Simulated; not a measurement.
Isolated molecules relaxed with PBE0-D4/def2-TZVP; ΔE leaves out vibrations. CBS: MP2 limit from def2 TZ/QZ plus the TZ coupled-cluster correction, frozen cores. This one scheme is used for every species. DFT in def2-TZVPP. B3LYP here is the variant with VWN-RPA as its local correlation; programs differ in this. def2 core potentials past Kr. For Sb, Te outer-core shells are correlated without core-valence functions, which leaves a few kJ/mol of doubt a bond. One conformer a species, not always the lowest.

Consider the ligand exchange at the Sb–N bond: `O=C[NH][SbH2]` + H₂Te → `[SbH2][TeH]` + `NC=O`.

Problem. Is it downhill or uphill in electronic energy at CCSD(T)/CBS, and by how much? (Estimate.)

Solution. Computed: Downhill: ΔE = -19.8 kcal/mol.

Problem. What do these levels give: B3LYP, MP2/def2-TZVPP, SCS-MP2/def2-TZVPP, HF/def2-QZVPP, MP2/def2-QZVPP, HF/CBS(def2)? (An estimate is asked.)

Solution. The calculation gave: B3LYP -20.8, MP2/def2-TZVPP -19.3, SCS-MP2/def2-TZVPP -18.3, HF/def2-QZVPP -22.0, MP2/def2-QZVPP -20.6, HF/CBS(def2) -22.0 kcal/mol.

Problem. What do rigid-rotor, harmonic-oscillator terms from PBE0-D4/def2-TZVP frequencies (298.15 K, 1 bar) make of the CCSD(T)/CBS value? (An estimate is asked.)

Solution. The calculation gave: ΔZPE = +3.0 kcal/mol, ΔH = -16.9 kcal/mol, ΔS = 17 J/(mol·K), ΔG = -18.1 kcal/mol.

Largest T1 diagnostic among the species: 0.017.

From r2SCAN to r2SCAN0 (25 % exact exchange), in def2-TZVPP and without D4, ΔE moves by −1.7 kcal/mol. In def2-TZVPP, CCSD(T) changes the Hartree–Fock value by +4.6 kcal/mol (the triples alone add +0.6 kcal/mol) and MP2 changes it by +2.8 kcal/mol.

Wall-clock times of runs on species here (3 to 8 atoms): PBE0-D4/def2-TZVPP single point (4 runs), 0.25 to 2.8 s each on 2 to 4 threads; PBE0-D4/def2-TZVP relaxation (4 runs), 1.4 to 33 s each on 2 to 4 threads; MP2/def2-QZVPP single point (2 runs), 6 to 17 s each on 2 threads; PBE0-D4/def2-TZVP vibrational analysis (4 runs), 1.5 s to 1.9 min each on 2 to 4 threads. They ran on AMD EPYC 9R45 or Arm Neoverse V2 (where recorded). Some hosts were shared, and the program was a development build.
